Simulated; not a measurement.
Reactions of H3O2PSe, SMILES `OP(O)[SeH]`.

Calculated with an electronic-structure code (gas phase, PBE0-D4/def2-TZVP geometries, no zero-point term in ΔE). CCSD(T)/CBS adds triple-zeta CCSD(T) − MP2 to the extrapolated MP2 energy (def2 sets, frozen cores). This one scheme is used for every species. DFT in def2-TZVPP. B3LYP here is the variant with VWN-RPA as its local correlation; programs differ in this. Elements past krypton have def2 core potentials. For Ge, Se, Sn, Ti outer-core shells are correlated without core-valence functions, which leaves a few kJ/mol of doubt a bond. Scalar relativity is left out up to krypton. One conformer a species, not always the lowest.

```csv
reaction,B3LYP-D4 (kcal/mol),CCSD(T)/CBS(def2) (kcal/mol)
`OP(O)[SeH]` + `C[O][SnH3]` → `C[O][SnH2][SeH]` + `OPO`,-13.1,-15.7
`OP(O)[SeH]` + `BC=C` → `C=CB[SeH]` + `OPO`,-13.6,-15.7
`OP(O)[SeH]` + `CO[SiH2][GeH3]` → `O[P](O)[GeH3]` + `CO[SiH2][SeH]`,-5.9,-7.1
`OP(O)[SeH]` + `C=CCO` → `OPO` + `C=C([SeH])CO`,17.4,15.7
`OP(O)[SeH]` + `[CH3][SnH3]` → `[CH3][SnH2][SeH]` + `OPO`,-11.7,-14.5
`OP(O)[SeH]` + `C#CSC` → `CSC#C[SeH]` + `OPO`,14.5,15.1
`OP(O)[SeH]` + `N[SiH2]F` → `NP(O)O` + `F[SiH2][SeH]`,2.1,0.0
`OP(O)[SeH]` + `C=O` → `O=C[SeH]` + `OPO`,6.0,7.1
`OP(O)[SeH]` + `NBF` → `NB(F)[SeH]` + `OPO`,-2.5,-4.6
`OP(O)[SeH]` + `[NH2][Ti]([F])([F])[F]` → `[F][Ti]([F])([F])[SeH]` + `NP(O)O`,-5.0,-6.4
```

Largest T1 diagnostic: 0.024, for `[NH2][Ti]([F])([F])[F]`.

Wall times of runs on species here (4 to 12 atoms): PBE0-D4/def2-TZVPP single point (24 runs), 0.35 to 8 s each; PBE0-D4/def2-TZVP vibrational analysis (24 runs), 4 s to 7.6 min each. They ran on 2 to 4 threads of various AMD EPYC, Arm Neoverse and Intel Xeon processors (where recorded). Some hosts were shared with other jobs. The program was a development build.
